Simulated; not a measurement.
C3H9ClSi, SMILES `CC([SiH3])CCl` from Hartree–Fock to CCSD(T)

Cartesian coordinates in Å:
```
C 1.164 -0.692 -0.668
C -0.040 -0.373 0.212
Si 0.231 1.241 1.160
C -1.333 -0.289 -0.567
Cl -1.775 -1.847 -1.346
H 1.021 -1.639 -1.194
H 2.079 -0.769 -0.077
H 1.320 0.087 -1.422
H -0.151 -1.155 0.973
H -0.925 1.527 2.052
H 0.386 2.372 0.204
H 1.467 1.131 1.979
H -2.179 -0.032 0.070
H -1.267 0.439 -1.377
```

Total charge 0; spin multiplicity 1. Geometry: relaxed with PBE0-D4/def2-TZVP. It is one conformer, not always the lowest. Frozen core, restricted reference. CBS rows extrapolate triple and quadruple zeta; past MP2 they add the triple-zeta difference.

| basis | HF (Eh) | MP2 corr. | CCSD corr. | (T) | CCSD(T) total |
| --- | --- | --- | --- | --- | --- |
| def2-TZVPP | -867.34142 | ? | ? | ? | ? |
| def2-QZVPP | -867.36881 | -0.91059 | – | – | – |
| CBS(def2) | ? | -0.95638 | -1.02404 | as TZ | ? |

Q: Fill in the withheld values. (An estimate is asked.)

A: the program gave: def2-TZVPP MP2 corr.: -0.84877; def2-TZVPP CCSD corr.: -0.91643; def2-TZVPP (T): -0.03683; def2-TZVPP CCSD(T) total: -868.29468; CBS(def2) HF (Eh): -867.37258; CBS(def2) CCSD(T) total: -868.43345.

Wall times of runs on this molecule (14 atoms): PBE0-D4/def2-TZVPP single point, 3.8 s; PBE0-D4/def2-TZVP relaxation, 22 s; MP2/def2-QZVPP single point, 34 s; CCSD(T)/def2-TZVPP single point, 11 min. They ran on 4 threads of Arm Neoverse V2. The hosts were shared, and the program was a development build.
